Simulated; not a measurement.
Species: C5+. Configuration: 1s1.

Calculated with a radial shooting solver on a logarithmic mesh with Libxc functionals: scalar-relativistic Kohn-Sham, PBE, spin-polarised, spherical densities, point nucleus; open shells are filled with parallel spins first.

Energy parts (eV):
part                    energy
total                 -489.161
kinetic                489.462
electron-nucleus      -979.482
Hartree                 50.887
exchange-correlation   -50.029

Orbitals (lengths in bohr, moments of r in powers of bohr; <r^-3> diverges for s and p1/2):
orbital  occ.  eigenvalue (eV)    <r^2>  <r^-3>
1s up       1        -452.0545  0.08433       -

The highest occupied level is 1s up at -452.05 eV. The density falls to 0.001 e/bohr^3 at r = 0.94 bohr. Summed over all electrons, <r^2> = 0.08433 bohr^2, which gives a Langevin (diamagnetic) susceptibility term of -0.0668 x 10^-6 cm^3/mol. Spin moment in Bohr magnetons: 1.

The calculation behind this took 0.04 s of wall time on one thread (processor not recorded).
